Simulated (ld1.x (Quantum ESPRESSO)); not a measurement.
**u(r) = r·R(r): atom against pseudo-atom (polonium (Po))**

Columns: radius, all-electron u(r) and pseudo u(r) of the 5s shell (level -171.91 eV) of polonium in the configuration [Kr] 4d10 4f14 5s2 5p6 5d10 6s2 6p4; PBEsol, scalar-relativistic, PAW scheme, ld1.x (Quantum ESPRESSO) 7.5.

```
r (bohr)  all-electron  pseudo
   0.093        0.3233  0.4690
   0.185        0.0445  0.8962
   0.278       -0.7469  1.2582
   0.370       -0.4875  1.5235
   0.463        0.2359  1.6847
   0.555        0.8623  1.7374
   0.648        1.2281  1.6934
   0.740        1.3460  1.5728
   0.833        1.2978  1.3981
   0.925        1.1596  1.1993
   1.018        0.9836  0.9956
   1.110        0.8070  0.8089
   1.203        0.6441  0.6441
   1.295        0.5057  0.5057
   1.388        0.3903  0.3903
   1.480        0.2987  0.2987
   1.573        0.2260  0.2260
   1.665        0.1702  0.1702
   1.758        0.1271  0.1271
   1.850        0.0947  0.0947
   1.943        0.0701  0.0701
   2.035        0.0519  0.0519
   2.128        0.0382  0.0382
   2.220        0.0281  0.0281
   2.313        0.0206  0.0206
   2.405        0.0151  0.0151
```

Question: How many radial nodes do the two functions have?

Answer: The all-electron 5s function has n − l − 1 = 4 (the table is too coarse to show those close to the nucleus); the pseudo-wave has 0, since the states of the same l below it are removed with the core.

Question: At about which radius was the pseudo-wave matched?

Answer: 1.20 bohr, where the columns begin to agree (steps of 0.09 bohr).

Question: Is the pseudo-wave norm-conserving?

Answer: No, it belongs to a PAW set: the norm inside the radius is not constrained, and the difference is carried by the augmentation charge.

The calculation behind this took 3.3 s on one thread (processor not recorded).
